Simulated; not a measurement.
Rf V, 100 electrons, occupied as [Rn] 5f14. Method: scalar-relativistic Kohn-Sham, PBEsol, spin-unpolarised, spherical densities, point nucleus; computed with a radial shooting solver on a logarithmic mesh with Libxc functionals.

Local quantities along the radius. ELF = 1/(1 + alpha^2) is the electron localisation function; alpha = (tau - tau_W)/tau_unif compares the Pauli kinetic energy density with that of the uniform gas. tau is taken from the large components.

r (bohr)	ELF	alpha
0.0008651	1.000	0.01676
0.001154	1.000	0.02054
0.001539	0.999	0.02613
0.002053	0.999	0.03489
0.00276	0.998	0.05010
0.003681	0.994	0.07716
0.004909	0.983	0.1309
0.0066	0.940	0.2524
0.008803	0.786	0.5216
0.01174	0.485	1.030
0.01566	0.334	1.413
0.02105	0.472	1.058
0.02808	0.703	0.6508
0.03745	0.734	0.6018
0.05036	0.487	1.026
0.06716	0.363	1.326
0.08958	0.626	0.7727
0.1195	0.655	0.7263
0.1606	0.336	1.406
0.2142	0.564	0.8800
0.2858	0.693	0.6649
0.3842	0.333	1.414
0.5124	0.497	1.006
0.6834	0.623	0.7783
0.9115	0.480	1.041
1.226	0.511	0.9779
1.635	0.495	1.010
2.18	0.224	1.863
2.931	0.019	7.175
3.909	0.000	62.50

On this mesh the ELF has minima near r = 0.016, 0.067, 0.16, 0.44, 1.1 bohr, which separate the shells, and maxima near 0.032 (0.75), 0.10 (0.70), 0.25 (0.69), 0.59 (0.63), 1.4 (0.53).

The run behind this took 0.26 s of wall time on one thread (processor not recorded).
